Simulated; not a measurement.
A set of 12 reactions (redistribution), with CCSD(T)/CBS values in kJ/mol:

```
                                                                                                             reaction      ΔE
                                                                `C[SiH](Br)Br` + `CB(N)F` → `C[SiH](F)Br` + `CB(N)Br`     5.6
`[NH]=[V]([NH2])([NH2])[OH]` + `[NH2][Sc]([OH])[O][SiH3]` → `[NH]=[V]([NH2])([NH2])[NH2]` + `[OH][Sc]([OH])[O][SiH3]`   -23.1
                                 `CSB[SiH3]` + `[CH3][Al]([CH3])[SnH3]` → `[CH3][Al]([CH3])[BH][SiH3]` + `C[S][SnH3]`   129.1
                                           `[Br][SnH3]` + `C[O][In]([CH3])[Cl]` → `[Cl][SnH2][Br]` + `C[O][InH][CH3]`    41.6
                                                     `C=[C](O)[Al]([F])[F]` + `BNC` → `C[NH][Al]([F])[F]` + `BC(=C)O`    41.6
            `[SiH3][SiH2][GeH2][SiH2][GeH3]` + `C=C([SiH3])Br` → `C=[C]([GeH3])Br` + `[SiH3][SiH2][GeH2][SiH2][SiH3]`    28.3
                                 `[SH][In]([SH])[SH]` + `F/C(Br)=C\[SiH3]` → `[SH][In]([SH])[Br]` + `F/C(S)=C\[SiH3]`   -62.8
                                                `C[SiH](F)N[SiH3]` + `O[SiH2]OCF` → `C[SiH](F)O[SiH2]O` + `FCN[SiH3]`   -73.6
                                                  `N[SiH2][SeH]` + `C=C(C)[SiH2]F` → `C=C([SeH])[SiH2]F` + `C[SiH2]N`    67.9
                                                              `PBS` + `[SiH3]C[O][SbH2]` → `P[O][SbH2]` + `[SiH3]CBS`  -100.9
                                                    `C[Se][SiH2]S` + `[GeH3][SnH3]` → `S[SiH2][SnH3]` + `C[Se][GeH3]`    36.2
                              `[SH][In]([SH])[SH]` + `[NH2][Ga]([F])[F]` → `[F][In]([SH])[SH]` + `[NH2][Ga]([F])[SH]`    18.9
```

Calculated with an electronic-structure code (gas phase, PBE0-D4/def2-TZVP geometries, no zero-point term in ΔE). CCSD(T)/CBS is the MP2 limit (def2-TZVPP, def2-QZVPP) plus CCSD(T) − MP2 in def2-TZVPP, frozen cores. This one scheme is used for every species. Double bonds are as drawn, so ΔE can hold a change between cis and trans. DFT in def2-TZVPP. B3LYP here is the variant with VWN-RPA as its local correlation; programs differ in this. def2 core potentials past Kr. For Br, Ga, Ge, In, Sb, Sc, Se, Sn, V outer-core shells are correlated without core-valence functions, which leaves a few kJ/mol of doubt a bond. Scalar relativity is left out up to krypton. Each species was taken in one conformer, which may not be the lowest.

(1) Give the mean, mean absolute and largest difference (level minus CCSD(T)/CBS, kJ/mol) for: PBE0-D4, B3LYP-D4, ωB97X-V, ωB97M-V, B2PLYP, r2SCAN, PBE0, B3LYP, HF/def2-TZVPP, SCS-MP2/def2-TZVPP, CCSD/def2-TZVPP, CCSD(T)/def2-TZVPP, HF/def2-QZVPP, MP2/CBS(def2). (An estimate is asked.)

The largest T1 diagnostic in the set is 0.032, for `[NH]=[V]([NH2])([NH2])[NH2]` (customary mark 0.02).

CCSD(T)/CBS is a level of theory with its own doubt, and the functionals carry their triple-zeta basis error, so these figures describe this set and don't rank the functionals.

Results:

(1) Computed: 
| level | mean | mean absolute | largest |
| --- | --- | --- | --- |
| PBE0-D4 | 3.0 | 3.9 | 8.8 |
| B3LYP-D4 | 1.1 | 2.4 | 6.0 |
| ωB97X-V | 0.6 | 2.4 | 5.8 |
| ωB97M-V | 1.2 | 2.2 | 6.2 |
| B2PLYP | 1.0 | 1.9 | 4.8 |
| r2SCAN | 2.0 | 2.8 | 9.3 |
| PBE0 | 3.0 | 3.9 | 8.1 |
| B3LYP | 1.0 | 2.5 | 7.0 |
| HF/def2-TZVPP | -2.9 | 8.7 | -18.5 |
| SCS-MP2/def2-TZVPP | 0.5 | 3.6 | 11.3 |
| CCSD/def2-TZVPP | 0.3 | 2.2 | 9.1 |
| CCSD(T)/def2-TZVPP | 1.2 | 2.9 | 8.4 |
| HF/def2-QZVPP | -3.6 | 8.9 | -20.2 |
| MP2/CBS(def2) | 0.8 | 3.0 | -7.6 |

Wall-clock times of runs on species here (5 to 17 atoms): PBE0-D4/def2-TZVPP single point (47 runs), 0.85 to 15 s each on 2 to 4 threads, plus one NVIDIA H100 GPU for 4 of the runs; wB97X-V/def2-TZVPP single point (47 runs), 2.5 to 32 s each on 2 to 4 threads, plus one NVIDIA H100 GPU for 4 of the runs; wB97M-V/def2-TZVPP single point (47 runs), 3 to 36 s each on 2 to 4 threads, plus one NVIDIA H100 GPU for 4 of the runs; MP2/def2-QZVPP single point (45 runs), 3.9 s to 2.3 min each on 2 to 4 threads, plus one NVIDIA H100 GPU for 5 of the runs; PBE0-D4/def2-TZVP relaxation (47 runs), 4.7 s to 5 min each on 2 to 4 threads, plus one NVIDIA H100 GPU for 5 of the runs; PBE0-D4/def2-TZVP vibrational analysis (32 runs), 28 s to 6.5 min each on 2 to 4 threads, plus one NVIDIA H100 GPU for 2 of the runs. They ran on various AMD EPYC, Arm Neoverse and Intel Xeon processors (where recorded). Some hosts and some GPUs were shared, and the program was a development build.
